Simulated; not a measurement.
Results of a calculation; reference values are marked as such.
Species: neutral platinum. Configuration: [Xe] 4f14 5d10 (not the ground configuration). Level of theory: scalar-relativistic Kohn-Sham, PBE, spin-polarised, spherical densities, point nucleus (a radial shooting solver on a logarithmic mesh with Libxc functionals).

X-ray form factor f0, the Fourier transform of the density (f0(0) = 78):

sin(theta)/lambda (1/angstrom)  f0 (electrons)
0.05                                    76.952
0.1                                     74.181
0.15                                    70.446
0.2                                     66.382
0.25                                    62.362
0.3                                     58.563
0.4                                     51.842
0.5                                     46.244
0.6                                     41.538
0.8                                     33.912
1                                       27.903
1.25                                    22.303
1.5                                     18.582
2                                       14.527

Time and hardware: the calculation behind this took 0.44 s of wall time on one thread (processor not recorded).
